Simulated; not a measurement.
Consider the formal exchange of groups at the Si–N bond: `N[SiH2][NH][AlH][F]` + `CCF` → `N[SiH2]CF` + `C[NH][AlH][F]`.

Gas-phase electronic energies from the program, PBE0-D4/def2-TZVP geometries. CBS: MP2 limit from def2 TZ/QZ plus the TZ coupled-cluster correction, frozen cores. Functionals use def2-TZVPP. B3LYP here is the variant with VWN-RPA as its local correlation; programs differ in this. Each species was taken in one conformer, which may not be the lowest.

`N[SiH2][NH][AlH][F]`:

Z-matrix (Å, degrees):
```
Si
N 1 1.726
N 1 1.714 2 110.8
H 1 1.489 2 113.2 3 -116.2
H 1 1.488 2 104.3 3 125.1
Al 2 1.770 1 131.2 3 -128.7
H 2 1.014 1 113.4 3 52.0
H 3 1.007 1 119.8 2 -145.0
H 3 1.007 1 121.9 2 66.4
F 6 1.648 2 119.0 1 2.0
H 6 1.571 2 122.2 1 -178.7
```

`CCF`:

```xyz
8

C    -0.434   -0.444    0.455
C     0.471    0.383   -0.416
F    -0.253    1.393   -1.031
H     0.140   -1.239    0.938
H    -1.227   -0.904   -0.138
H    -0.892    0.170    1.232
H     0.929   -0.218   -1.207
H     1.265    0.859    0.167
```

`N[SiH2]CF`:

Cartesian coordinates in Å:
```
N 0.592 1.490 -0.203
Si 0.022 -0.041 -0.729
C -0.277 -1.097 0.811
F -1.212 -0.456 1.629
H 1.021 2.121 -0.860
H 0.051 1.999 0.479
H -1.248 -0.029 -1.513
H 1.077 -0.672 -1.567
H -0.668 -2.089 0.562
H 0.642 -1.227 1.392
```

`C[NH][AlH][F]`:

```xyz
9

C     0.360   -0.593   -1.085
N    -0.422    0.287   -0.243
Al   -0.211    0.575    1.479
F    -1.242    1.635    2.216
H     0.867   -0.054   -1.894
H     1.136   -1.086   -0.493
H    -0.249   -1.383   -1.539
H    -1.151    0.760   -0.755
H     0.912   -0.140    2.313
```

| level | ΔE (kJ/mol) | difference from CCSD(T)/CBS |
| --- | --- | --- |
| PBE-D4 | 134.4 | -14.7 |
| r2SCAN-D4 | 146.7 | -2.4 |
| ωB97X-V | 142.5 | -6.6 |
| ωB97M-V | 145.1 | -4.0 |
| B2PLYP | 146.1 | -3.0 |
| PBE | 133.7 | -15.4 |
| r2SCAN | 146.4 | -2.7 |
| PBE0 | 140.6 | -8.5 |
| B3LYP | 140.1 | -9.0 |
| HF/def2-TZVPP | 154.0 | 4.9 |
| SCS-MP2/def2-TZVPP | 150.6 | 1.5 |
| CCSD/def2-TZVPP | 148.8 | -0.3 |
| MP2/def2-QZVPP | 154.5 | 5.4 |
| HF/CBS(def2) | 154.9 | 5.8 |
| MP2/CBS(def2) | 154.5 | 5.4 |
| CCSD/CBS(def2) | 149.5 | 0.4 |
| CCSD(T)/CBS | 149.1 | 0 |

Largest T1 diagnostic among the species: 0.012.

From PBE to PBE0 (25 % exact exchange), in def2-TZVPP and without D4, ΔE moves by +7.0 kJ/mol.

CCSD(T)/CBS has its own doubt, a few kJ/mol and more with outer-core shells, so smaller differences from it don't rank the levels.

Wall times of runs on species here (8 to 11 atoms): PBE-D4/def2-TZVPP single point (4 runs), 1.6 to 2.8 s each on 2 to 4 threads; r2SCAN-D4/def2-TZVPP single point (4 runs), 3 to 6 s each on 2 to 4 threads; wB97M-V/def2-TZVPP single point (4 runs), 6.5 to 13 s each on 2 to 4 threads; B97M-V/def2-TZVPP single point (3 runs), 5.5 to 12 s each on 2 threads; PBE0-D4/def2-TZVP relaxation (4 runs), 9.5 to 37 s each on 2 to 4 threads; PBE0-D4/def2-TZVP vibrational analysis (3 runs), 30 s to 2.2 min each on 2 threads. The processor was Arm Neoverse V2 (where recorded). Some hosts were shared, and the program was a development build.
